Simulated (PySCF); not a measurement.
Constitutional and geometric isomers with formula CH5NSi2. Isolated molecules, 0 K electronic values unless said otherwise. One relaxed conformer stands for each flexible species; it need not be the lowest. Strings in code marks are SMILES. All members: neutral, multiplicity 1. Level: PBE-D3(BJ)/def2-TZVP // B3LYP-D3(BJ)/def2-TZVP (PySCF). Delta-SCF ions had no search for a lower state.  The removal energy is E(N − 1 electrons) − E(N electrons) at the parent's geometry; ε(HOMO) is measured against the vacuum level.

| species | −ε(HOMO) (eV) | vertical ionisation energy (Delta-SCF) (eV) |
|---|---|---|
| `[SiH2]=CN=[SiH2]` (Si–C–N–Si torsion 180°) | 4.79 | 7.31 |
| `N[SiH]=C=[SiH2]` (H–N–Si–C torsion 180°) | 4.88 | 7.60 |
| `N=C1[SiH2][SiH2]1` | 5.21 | withheld |
| `C1N=[SiH][SiH2]1` | 5.29 | 8.33 |
| `[H]/N=[SiH]\C=[SiH2]` (N–Si–C–Si torsion 180°) | 5.70 | 8.53 |
| `[H]/N=[SiH]/[SiH]=C` (C–Si–Si–N torsion 180°) | 5.97 | 8.63 |

Q: Fit vertical ionisation energy (Delta-SCF) = a + b·x to the 5 complete rows by least squares, with x = −ε(HOMO) in eV. Give a, b and the rms residual, and predict the withheld value.

A: Means of the 5 rows: x̄ = 5.326, ȳ = 8.08 eV. Σ(x − x̄)² = 1.0421 and Σ(x − x̄)(y − ȳ) = 1.1403, so b = 1.094 and a = ȳ − b·x̄ = 2.253 eV. The rms residual is 0.169 eV. At x = 5.21 the line gives 7.95 eV. The run for `N=C1[SiH2][SiH2]1` gave 8.21 eV, so the line is off by 0.26 eV, within twice the rms residual.

Codes: PySCF.
